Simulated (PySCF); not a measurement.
Isomers of C9H18Si. Computed with PBE0-D3(BJ)/def2-SVP geometry optimisation, gas phase in PySCF 2.14.0. Energies are electronic, without zero-point or thermal terms, for one conformer each. No frequencies were run at this level. Point groups hold within 0.08 Å.

Question: Rank from lowest to highest electronic energy at this level (kcal/mol).
A. `[CH3:1][C@H:2]1[CH2:3][CH2:4][CH2:5][Si:6]12[CH2:7][CH2:8][CH2:9][CH2:10]2` with C1–C2–C3–C4 166°, C2–C3–C4–C5 -51°, C3–C4–C5–Si6 36°, C4–C5–Si6–C7 113°
B. `[CH3:1][C@H:2]1[CH2:3][CH2:4][Si:5]2([CH2:6][CH2:7][CH2:8][CH2:9]2)[CH2:10]1` with C1–C2–C3–C4 176°, C2–C3–C4–Si5 -37°, C3–C4–Si5–C6 139°, C4–Si5–C6–C7 137°
C. `[CH2:1]1[CH2:2][CH:3]([C@@H:4]2[CH2:5][CH2:6][CH2:7][SiH2:8][CH2:9]2)[CH2:10]1` with C2–C3–C4–C5 -65°, C10–C1–C2–C3 19°, C1–C2–C3–C4 -141°, C3–C4–C5–C6 171°, C4–C5–C6–C7 65°
D. `[SiH3:1][CH2:2][C@:3]12[CH2:4][CH2:5][CH2:6][C@H:7]1[CH2:8][CH2:9][CH2:10]2` with Si1–C2–C3–C4 -178°, C2–C3–C4–C5 -144°, C3–C4–C5–C6 40°, C4–C5–C6–C7 -42°, C5–C6–C7–C8 -88°

Answer: B (0.0), A (2.0), D (16.6), C (27.5).

As drawn, the highest has a four-membered ring, which the lowest lacks. Neighbours under 2.5 kcal/mol apart (C[C@H]1CC[Si]2(CCCC2)C1 and C[C@H]1CCC[Si]12CCCC2) can change places with a better method, another conformer or zero-point energy.

```
                    SMILES      E (Eh)  E rel (kcal/mol)  dipole (D)  point group       A, B, C (MHz)
   C[C@H]1CC[Si]2(CCCC2)C1  -642.45879               0.0        0.07           C1  2512, 639.5, 617.2
     C[C@H]1CCC[Si]12CCCC2  -642.45560               2.0        0.08           C1  1794, 840.6, 720.1
[SiH3]C[C@]12CCC[C@H]1CCC2  -642.43233              16.6        0.97           C1  1714, 893.9, 771.8
C1CC([C@@H]2CCC[SiH2]C2)C1  -642.41503              27.5        0.83           C1  2409, 621.1, 522.3
```

Q: How do the relative energies change in single points at PBE0/pcSseg-1 (no added dispersion term) on the same geometries?

A: 
```json
{"SMILES": "C[C@H]1CC[Si]2(CCCC2)C1", "PBE0-D3(BJ)/def2-SVP (kcal/mol)": "0.0", "PBE0/pcSseg-1 (kcal/mol)": "0.0", "shift": "0.0"}
{"SMILES": "C[C@H]1CCC[Si]12CCCC2", "PBE0-D3(BJ)/def2-SVP (kcal/mol)": "2.0", "PBE0/pcSseg-1 (kcal/mol)": "2.7", "shift": "+0.7"}
{"SMILES": "[SiH3]C[C@]12CCC[C@H]1CCC2", "PBE0-D3(BJ)/def2-SVP (kcal/mol)": "16.6", "PBE0/pcSseg-1 (kcal/mol)": "19.3", "shift": "+2.7"}
{"SMILES": "C1CC([C@@H]2CCC[SiH2]C2)C1", "PBE0-D3(BJ)/def2-SVP (kcal/mol)": "27.5", "PBE0/pcSseg-1 (kcal/mol)": "28.4", "shift": "+0.9"}
```

Each column counts from its own lowest isomer. The order is unchanged; the largest shift is 2.7 kcal/mol.

Wall times with 28 atoms in the input: PBE0/pcSseg-1 NMR shielding (4 runs), 67 s to 3.6 min each; PBE0-D3(BJ)/def2-SVP geometry optimisation (4 runs), 2.6 to 11 min each. They ran on one thread of AMD EPYC or Arm Neoverse N1 (where recorded). This isn't a like-for-like benchmark. Some hosts were shared with other jobs, which can slow a run.
